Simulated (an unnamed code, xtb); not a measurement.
One start relaxed at several levels (xtb for GFN2-xTB, else the unnamed code in def2-TZVP; the unnamed code runs restricted): C4H5O2 (charge +1), drawn as [CH2+][C@@H]1COC1=O.

```xyz
11

C     -1.2838    -0.3178     0.3442
C      0.6608    -0.8552     0.5255
O     -0.5714    -1.5547     0.5925
C      0.0152     0.4050     0.2760
O     -2.4951     0.0070     0.2366
C      0.2748     0.9646    -1.0915
H      1.2908    -1.2401    -0.3087
H      1.1840    -0.8827     1.5071
H      0.1387     1.1442     1.0973
H      0.6942     1.9594    -1.1968
H      0.0916     0.3703    -1.9822
```
Charge +1, spin multiplicity 1.

Bonds are judged by distance (1.2 times the sum of covalent radii, 1.32 for bridging hydrogen, 1.5 where pieces are held stiffly; atoms across a flat four-ring of two O, N, S or halogen bridges, and doubly bridged s-block atoms, are not joined).

```csv
level,first stationary point,lowering from it (kcal/mol),final structure,point group,C–C bonds (Å),C–O bonds (Å),C–H bonds (Å),lowest mode (cm⁻¹),"rough cost (core-s, shared machine)"
GFN2-xTB,minimum,0.0,"lost C–C (bonds: 2 C–C, 5 C–H, 3 C–O)",C1,1.328 to 1.472,1.125 to 1.554,1.077 to 1.092,43,-
B3LYP (VWN5)-D3(BJ),minimum of the loosely bound pieces,0.0,…,C1,…,…,…,30,600
```

Question: Estimate the withheld B3LYP (VWN5)-D3(BJ) entries.

Answer: 
- B3LYP (VWN5)-D3(BJ), final structure: complex of C3H5 + CO2 (closest contact C···O 2.6 Å, total charge +1), C=C[CH2+].O=C=O
- B3LYP (VWN5)-D3(BJ), C–C bonds (Å): 1.371 to 1.382
- B3LYP (VWN5)-D3(BJ), C–O bonds (Å): 1.150 to 1.170
- B3LYP (VWN5)-D3(BJ), C–H bonds (Å): 1.083 to 1.085

GFN2-xTB: Another start of this set ends 19.7 kcal/mol lower at this level (C1=COC=[O+]C1; Cs).
B3LYP (VWN5)-D3(BJ): Which piece holds the charge is not read from the run.
B3LYP (VWN5)-D3(BJ): Distances between the pieces and their soft modes are only loosely converged.
